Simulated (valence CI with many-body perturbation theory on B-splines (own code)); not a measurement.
# Energy levels of Bh102+

Calculated by valence CI with perturbative core correlation (CI+MBPT): three valence electrons over a frozen Dirac-Fock core [He], a basis of 11 s, 11 p, 10 d, 8 f, 5 g, 2 h functions for each j, with the one-electron correlation potential Σ1 (screened to all orders), the two-electron term Σ2, the three-electron term Σ3, Breit, model QED; selected single and double excitations, second order for the rest, scaled by the run's own slope (own B-spline code, finite nucleus).

The last digits are not significant, and no measured levels were compared; by estimate large intervals hold to a few tenths of a per cent, small ones and those within an open d or f shell to about a per cent.

Levels 136 to 180 of 195, with energies above the lowest level, (2s^2 2p1/2) J=1/2. "Leading %" is the weight of the configuration and term that name the level; weights of strongly mixed levels are sums over their largest components and can fall short. In the jj column 3d3/2^4 stands for four electrons in 3d with j = 3/2.

```tsv
No.	Configuration	Term	J	E (Ry)	Leading %	Leading jj	Second component	g
136	2p2 3d	4D	7/2	2957.8	48	2p1/2 2p3/2 3d5/2 (100 %)	37 % 2p2 3d 4F	1.272
137	2s2 5s	2S	1/2	2958.4	98	2s^2 5s (98 %)		1.985
138	2p2 3d	2G	9/2	2958.6	66	2p1/2 2p3/2 3d5/2 (100 %)	34 % 2p2 3d 4F	1.127
139	2p2 3d	2P	3/2	2959.6	48	2p1/2 2p3/2 3d5/2 (100 %)	22 % 2p2 3d 4P	1.301
140	2p2 3d	2F	5/2	2959.7	42	2p1/2 2p3/2 3d5/2 (100 %)	23 % 2p2 3d 2D	1.062
141	2s2 5p	2P°	1/2	2960.4	98	2s^2 5p1/2 (98 %)		0.648
142	2p2 3d	4P	5/2	2961.2	42	2p1/2 2p3/2 3d5/2 (100 %)	40 % 2p2 3d 2D	1.271
143	2p2 3d	2F	7/2	2961.5	72	2p1/2 2p3/2 3d5/2 (100 %)	16 % 2p2 3d 4F	1.097
144	2p2 3d	2D	3/2	2963.2	59	2p1/2 2p3/2 3d5/2 (100 %)	25 % 2p2 3d 2P	0.920
145	2p2 3d	2P	1/2	2963.5	54	2p1/2 2p3/2 3d5/2 (100 %)	39 % 2p2 3d 2S	1.281
146	2s 2p 5s	4P°	1/2	2981.3	74	2s 2p1/2 5s (100 %)	25 % 2s 2p 5s 2P°	2.140
147	2s 2p 5p	4D	1/2	2983.1	64	2s 2p1/2 5p1/2 (100 %)	22 % 2s 2p 5p 2P	0.450
148	2s 2p 5s	4P°	3/2	2984.1	56	2s 2p1/2 5s (100 %)	44 % 2s 2p 5s 2P°	1.471
149	2s 2p 5s	2P°	1/2	2984.7	85	2s 2p1/2 5s (100 %)	15 % 2s 2p 5s 4P°	0.802
150	2s 2p 5p	4D	3/2	2985.9	38	2s 2p1/2 5p1/2 (100 %)	36 % 2s 2p 5p 2D	1.026
151	2s 2p 5p	4P	1/2	2986.7	39	2s 2p1/2 5p1/2 (100 %)	21 % 2s 2p 5p 2P	1.602
152	2s2 5p	2P°	3/2	3000.5	98	2s^2 5p3/2 (98 %)		1.322
153	2s2 5d	2D	3/2	3001.6	98	2s^2 5d3/2 (98 %)		0.787
154	2s2 5d	2D	5/2	3010.8	98	2s^2 5d5/2 (98 %)		1.189
155	2s2 5f	2F°	5/2	3011.4	98	2s^2 5f5/2 (98 %)		0.845
156	2s2 5f	2F°	7/2	3015.7	98	2s^2 5f7/2 (98 %)		1.132
157	2s2 5g	2G	7/2	3015.7	98	2s^2 5g7/2 (98 %)		0.877
158	2s2 5g	2G	9/2	3018.2	98	2s^2 5g9/2 (98 %)		1.100
159	2p2 5s	4P	1/2	3022.3	43	2p1/2^2 5s (95 %)	31 % 2p2 5s 2S	1.965
160	2s 2p 5p	4P	3/2	3023.3	29	2s 2p1/2 5p3/2 (100 %)	27 % 2s 2p 5p 4D	1.345
161	2p2 5p	2P°	1/2	3024.0	47	2p1/2^2 5p1/2 (96 %)	36 % 2p2 5p 4D°	0.645
162	2s 2p 5d	4F°	3/2	3024.3	54	2s 2p1/2 5d3/2 (100 %)	16 % 2s 2p 5d 2D°	0.722
163	2s 2p 5p	2D	5/2	3026.3	44	2s 2p1/2 5p3/2 (100 %)	40 % 2s 2p 5p 4D	1.279
164	2s 2p 5p	2D	3/2	3026.3	38	2s 2p1/2 5p3/2 (100 %)	27 % 2s 2p 5p 2P	1.269
165	2s 2p 5p	2P	1/2	3026.5	43	2s 2p1/2 5p3/2 (97 %)	21 % 2s 2p 5p 2S	1.412
166	2s 2p 5d	2F°	5/2	3027.2	39	2s 2p1/2 5d3/2 (100 %)	35 % 2s 2p 5d 4F°	0.960
167	2s 2p 5d	2D°	3/2	3027.4	29	2s 2p1/2 5d3/2 (100 %)	22 % 2s 2p 5d 4F°	0.970
168	2s 2p 5d	4D°	1/2	3027.6	50	2s 2p1/2 5d3/2 (98 %)	43 % 2s 2p 5d 2P°	0.505
169	2s 2p 5d	4D°	5/2	3033.6	27	2s 2p1/2 5d5/2 (100 %)	24 % 2s 2p 5d 2F°	1.211
170	2s 2p 5f	4G	5/2	3034.0	43	2s 2p1/2 5f5/2 (100 %)	19 % 2s 2p 5f 4F	0.844
171	2s 2p 5d	2F°	7/2	3036.5	44	2s 2p1/2 5d5/2 (100 %)	34 % 2s 2p 5d 4F°	1.196
172	2s 2p 5d	2F°	5/2	3036.6	33	2s 2p1/2 5d5/2 (100 %)	30 % 2s 2p 5d 2D°	1.167
173	2s 2p 5d	2P°	3/2	3036.7	40	2s 2p1/2 5d5/2 (100 %)	29 % 2s 2p 5d 2D°	1.174
174	2s 2p 5f	2G	7/2	3037.0	41	2s 2p1/2 5f5/2 (100 %)	32 % 2s 2p 5f 4G	0.951
175	2s 2p 5f	4G	5/2	3037.0	31	2s 2p1/2 5f5/2 (100 %)	31 % 2s 2p 5f 2F	0.889
176	2s 2p 5f	4F	3/2	3037.1	45	2s 2p1/2 5f5/2 (100 %)	44 % 2s 2p 5f 2D	0.697
177	2s 2p 5f	4F	7/2	3038.3	25	2s 2p1/2 5f7/2 (100 %)	25 % 2s 2p 5f 2G	1.137
178	2s 2p 5g	4H°	7/2	3038.3	41	2s 2p1/2 5g7/2 (100 %)	20 % 2s 2p 5g 4G°	0.877
179	2s 2p 5g	4F°	9/2	3040.8	26	2s 2p1/2 5g9/2 (100 %)	24 % 2s 2p 5g 4G°	1.100
180	2s 2p 5f	2G	9/2	3041.2	44	2s 2p1/2 5f7/2 (100 %)	31 % 2s 2p 5f 4G	1.150
```

Run time: the run behind this took 99 s (wall time) on one thread of Arm Neoverse V1. The host was shared, so the time is rough.
